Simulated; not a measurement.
Values are calculated unless marked as measured or tabulated.
Q: The mean radii <r> (bohr) of the occupied orbitals of an atom or ion are listed with their occupations. Code: a radial shooting solver on a logarithmic mesh with Libxc functionals. Model: non-relativistic Kohn-Sham, PBE, spin-polarised, spherical densities, point nucleus.

orbital  occ.      <r>
1s up       1  0.01699
1s down     1  0.01699
2s up       1  0.07122
2s down     1  0.07122
2p up       3  0.06008
2p down     3  0.06008
3s up       1   0.1777
3s down     1   0.1777
3p up       3   0.1687
3p down     3   0.1687
3d up       5   0.1464
3d down     5   0.1464
4s up       1   0.3805
4s down     1   0.3805
4p up       3   0.3804
4p down     3   0.3803
4d up       5   0.3775
4d down     5   0.3774
4f up       7   0.3658
4f down     7   0.3656
5s up       1   0.7539
5s down     1   0.7535
5p up       3   0.7767
5p down     3   0.7765
5d up       1   0.8278

Name the element and its charge. Open shells, if any, are filled with parallel spins first.

A: Z = 89, actinium, charge +20: Ac20+ in [Xe] 4f14 5d1. The 1s radius gives Z: for a bare nucleus <r> = 1.5/Z, 0.01685 bohr for Z = 89, and screening makes it slightly larger (0.01699 here). The occupations add up to 69, and the charge is Z minus that.

The run behind this took 0.2 s of wall time on one thread (processor not recorded).
